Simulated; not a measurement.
Relaxation of Cu(AsH3)(vinyl) (C₂H₆AsCu) with RKS PBE0-D4/def2-SVP.

```sh
$ dft run in.yaml --threads 4 --pin off --events-out ev --progress --plain --max-ram 3916MiB
```

```yaml
crystal:
  periodic: [false, false, false]
  atoms:
    - {symbol: Cu, position_ang: [-0.113100, -0.374490, 0.142240]}
    - {symbol: As, position_ang: [-0.114840, -0.375950, 2.510730]}
    - {symbol: H, position_ang: [1.124410, -0.137710, 3.288040]}
    - {symbol: H, position_ang: [-0.532810, -1.499040, 3.384530]}
    - {symbol: H, position_ang: [-0.883960, 0.616740, 3.297380]}
    - {symbol: C, position_ang: [-0.071600, -0.276900, -1.805150]}
    - {symbol: C, position_ang: [0.215270, 0.765920, -2.581600]}
    - {symbol: H, position_ang: [-0.308550, -1.175430, -2.391590]}
    - {symbol: H, position_ang: [0.473410, 1.736870, -2.178510]}
    - {symbol: H, position_ang: [0.211770, 0.719990, -3.666070]}
basis:
  gaussian: {orbitals: def2-SVP}
hamiltonian: {xc: pbe0, dispersion: d4}
scf: {lower_state_search: "off"}
output: {orbitals: {seedname: orbitals}}
relax: {f_tol: 0.02, max_steps: 100}
```

Hardware: 4 threads of Arm Neoverse V2 on a shared host. Wall time 9 s.

Positions (Å) and forces (eV/Å) at steps 1, 2, 3, 4, 5 of 5:

```xyz
10
step=1 energy=-107620.6294 eV
Cu   -0.113   -0.374    0.142    0.029    0.098   -0.329
As   -0.115   -0.376    2.511    0.000   -0.023   -0.695
H     1.124   -0.138    3.288    0.703    0.120    0.124
H    -0.533   -1.499    3.385   -0.246   -0.659    0.146
H    -0.884    0.617    3.297   -0.453    0.558    0.126
C    -0.072   -0.277   -1.805   -0.155   -0.549    0.715
C     0.215    0.766   -2.582    0.076    0.283    0.156
H    -0.309   -1.175   -2.392   -0.075   -0.274    0.075
H     0.473    1.737   -2.179    0.141    0.534    0.208
H     0.212    0.720   -3.666   -0.020   -0.088   -0.527
10
step=2 energy=-107620.7203 eV
Cu   -0.110   -0.360    0.164    0.018    0.052   -0.170
As   -0.109   -0.364    2.507   -0.005   -0.009   -0.356
H     1.210   -0.119    3.206   -0.097   -0.019    0.089
H    -0.562   -1.577    3.292    0.043    0.117    0.041
H    -0.937    0.688    3.212    0.062   -0.082    0.085
C    -0.076   -0.290   -1.760   -0.044   -0.153    0.263
C     0.215    0.764   -2.535    0.012    0.057    0.111
H    -0.317   -1.204   -2.330   -0.016   -0.055    0.026
H     0.475    1.745   -2.125    0.031    0.115    0.051
H     0.211    0.716   -3.631   -0.004   -0.023   -0.140
10
step=3 energy=-107620.7337 eV
Cu   -0.108   -0.358    0.151    0.011    0.034   -0.055
As   -0.108   -0.360    2.478    0.009    0.022   -0.024
H     1.193   -0.119    3.213   -0.020   -0.009    0.003
H    -0.555   -1.557    3.287    0.005    0.013   -0.020
H    -0.925    0.676    3.219    0.009   -0.020    0.001
C    -0.078   -0.298   -1.758   -0.022   -0.071    0.051
C     0.214    0.764   -2.527    0.015    0.029    0.050
H    -0.320   -1.213   -2.326   -0.001    0.000    0.010
H     0.475    1.745   -2.110   -0.002    0.003    0.002
H     0.212    0.720   -3.626   -0.004   -0.001   -0.017
10
step=4 energy=-107620.7357 eV
Cu   -0.095   -0.337    0.148    0.007    0.027    0.019
As   -0.099   -0.342    2.472    0.002    0.004   -0.005
H     1.189   -0.124    3.233   -0.004   -0.001   -0.002
H    -0.557   -1.560    3.242   -0.001   -0.004   -0.001
H    -0.927    0.671    3.231    0.002   -0.003   -0.003
C    -0.079   -0.303   -1.755   -0.003   -0.004    0.032
C     0.212    0.759   -2.524   -0.004   -0.013   -0.004
H    -0.325   -1.221   -2.314   -0.001   -0.012   -0.036
H     0.475    1.740   -2.108    0.003    0.002    0.004
H     0.207    0.715   -3.624   -0.001    0.006   -0.004
10
step=5 energy=-107620.7359 eV
Cu   -0.088   -0.315    0.152   -0.002   -0.014   -0.018
As   -0.097   -0.337    2.473    0.003    0.012    0.007
H     1.188   -0.129    3.242   -0.002    0.000    0.001
H    -0.559   -1.564    3.227   -0.001   -0.002   -0.006
H    -0.929    0.666    3.240    0.001   -0.001    0.002
C    -0.079   -0.302   -1.753    0.007    0.010    0.006
C     0.211    0.756   -2.527   -0.002   -0.004    0.010
H    -0.325   -1.222   -2.310   -0.004    0.001    0.002
H     0.477    1.738   -2.115   -0.003   -0.002   -0.003
H     0.201    0.709   -3.627    0.002    0.000   -0.001
```

The relaxation made no stability test and no search for a lower SCF solution.
